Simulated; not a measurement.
A set of 12 reactions (ligand exchange), with CCSD(T)/CBS values in kJ/mol:

| reaction | ΔE |
| --- | --- |
| `[SiH3][SnH2][CH2]Cl` + HCl → `[SiH3][SnH2][Cl]` + `CCl` | -114.9 |
| `C[SiH](O)[SiH](O)O` + CH₃OH → `CO[SiH](C)O` + `O[SiH2]O` | -135.6 |
| `CB[CH2][SbH2]` + H₂Te → `CB[TeH]` + `[CH3][SbH2]` | -38.9 |
| `C[CH](C)[Ga]([OH])[OH]` + `O[SiH3]` → `[OH][Ga]([OH])[O][SiH3]` + `CCC` | -81.3 |
| `[AlH2][S][AlH][SiH3]` + `C/N=C\N` → `C/N=C/N[SiH3]` + `[AlH2][S][AlH2]` | -49.1 |
| `CO[SiH](F)CC[SiH2]F` + H₂S → `CO[SiH](F)S` + `CC[SiH2]F` | -62.3 |
| `O[SiH](O)[O][GeH3]` + `CCN` → `CC[NH][GeH3]` + `O[SiH](O)O` | 35.5 |
| `[SiH3][O][GeH2][SH]` + `[NH2][AlH][OH]` → `[OH][AlH][NH][SiH3]` + `[OH][GeH2][SH]` | 48.3 |
| `[SnH3][c]1ccccc1` + `O[SiH2][SiH3]` → `[SiH3][SiH2][O][SnH3]` + `c1ccccc1` | -58.6 |
| `[AlH2][BH]O[SiH3]` + `OB(S)S` → `[SiH3]OB(S)S` + `O[BH][AlH2]` | -8.7 |
| `B[SiH2]N[SiH2]F` + `O[SiH](O)F` → `O[SiH](F)O[SiH2]F` + `B[SiH2]N` | -51.4 |
| `C=CC[SiH2]F` + `N=C(N)S` → `N=C(S)N[SiH2]F` + `C=CC` | -68.2 |

Gas-phase electronic energies from the program, PBE0-D4/def2-TZVP geometries. CBS: MP2 limit from def2 TZ/QZ plus the TZ coupled-cluster correction, frozen cores. This one scheme is used for every species. Double bonds are as drawn, so ΔE can hold a change between cis and trans. Functionals use def2-TZVPP. Elements past krypton have def2 core potentials. For Ga, Ge, Sb, Sn, Te outer-core shells are correlated without core-valence functions, which leaves a few kJ/mol of doubt a bond. Scalar relativity is left out up to krypton. Each species was taken in one conformer, which may not be the lowest. Close contacts that the SMILES don't draw, and that count in the energies: H···Al 2.01 Å in `[AlH2][S][AlH][SiH3]`.

**Question.** Give the mean, mean absolute and largest difference (level minus CCSD(T)/CBS, kJ/mol) for: PBE-D4, r2SCAN-D4, PBE0-D4, ωB97X-V, ωB97M-V, B2PLYP, r2SCAN, HF/def2-TZVPP, CCSD(T)/def2-TZVPP, HF/def2-QZVPP, MP2/def2-QZVPP, HF/CBS(def2), MP2/CBS(def2), CCSD/CBS(def2). (An estimate is asked.)

**Answer.** The program gave:
```csv
level,mean,mean absolute,largest
PBE-D4,6.7,8.4,27.7
r2SCAN-D4,0.6,4.1,13.1
PBE0-D4,4.1,5.8,20.9
ωB97X-V,-0.1,3.1,-7.8
ωB97M-V,0.5,2.9,6.2
B2PLYP,-3.9,4.8,-11.9
r2SCAN,-0.1,4.6,12.9
HF/def2-TZVPP,-15.4,19.7,-39.8
CCSD(T)/def2-TZVPP,0.4,2.7,-9.4
HF/def2-QZVPP,-16.2,20.9,-41.2
MP2/def2-QZVPP,-1.4,3.2,-9.5
HF/CBS(def2),-16.3,21.1,-41.4
MP2/CBS(def2),-1.3,2.9,-8.5
CCSD/CBS(def2),-1.9,2.5,-5.8
```

The largest T1 diagnostic in the set is 0.014, for `O[BH][AlH2]` (customary mark 0.02).

CCSD(T)/CBS is a level of theory with its own doubt, and the functionals carry their triple-zeta basis error, so these figures describe this set and don't rank the functionals.

Wall-clock times of runs on species here (2 to 18 atoms): PBE-D4/def2-TZVPP single point (48 runs), 0.2 to 17 s each on 2 to 4 threads, plus one NVIDIA H100 GPU for 5 of the runs; CCSD(T)/def2-QZVPP single point (9 runs), 0.95 to 87 s each on 2 threads, plus one NVIDIA H100 GPU for 4 of the runs; MP2/def2-QZVPP single point (39 runs), 2.4 to 48 s each on 2 to 4 threads, plus one NVIDIA H100 GPU for 10 of the runs; PBE0-D4/def2-TZVP vibrational analysis (33 runs), 1.5 s to 4.4 min each on 2 to 4 threads, plus one NVIDIA H100 GPU for 4 of the runs. They ran on various AMD EPYC, Arm Neoverse and Intel Xeon processors (where recorded). Some hosts and some GPUs were shared with other jobs. The program was a development build.
